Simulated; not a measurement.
System: GeH3Te, charge 0, doublet. GeH3Te (SMILES [GeH2][TeH], doublet).
B3LYP-D3(BJ)/def2-TZVP minimum from the program:
```xyz
5

Te    -0.0328     0.7698     0.6641
H     -0.1967     1.8674    -0.5739
Ge     0.0983    -1.1998    -0.9937
H     -0.1965    -2.4545    -0.1241
H     -1.0459    -1.0478    -2.0372
```
Charge 0, spin multiplicity 2.

Total energies in def2-SVP, 13 correlated electrons, 23 frozen orbitals. Radicals and triplets start from unrestricted determinants; spin-orbit coupling is neglected. Cores are frozen in correlated methods (noble-gas shells, and filled d and f shells in the p block). Past Kr the def2 sets carry scalar-relativistic core potentials. Spin-orbit terms, left out, reach several kcal/mol for Br and I, and more for heavier atoms.

```json
[
 {"method": "HF", "program": "unnamed code", "energy (Eh)": "-2343.82645", "minus CCSDT(Q) (mEh)": "227.42"},
 {"method": "MP2", "program": "unnamed code", "energy (Eh)": "-2344.01050", "minus CCSDT(Q) (mEh)": "43.38"},
 {"method": "CCSD", "program": "unnamed code", "energy (Eh)": "-2344.04602", "minus CCSDT(Q) (mEh)": "7.85"},
 {"method": "CCSD(T)", "program": "unnamed code", "energy (Eh)": "-2344.05237", "minus CCSDT(Q) (mEh)": "1.51"},
 {"method": "CCSDT(Q)", "program": "unnamed code", "energy (Eh)": "-2344.05388", "minus CCSDT(Q) (mEh)": "0.00"}
]
```

Rough core times of the program's runs on a shared machine: CCSD(T) under 20 s, CCSDT(Q) 3 min.
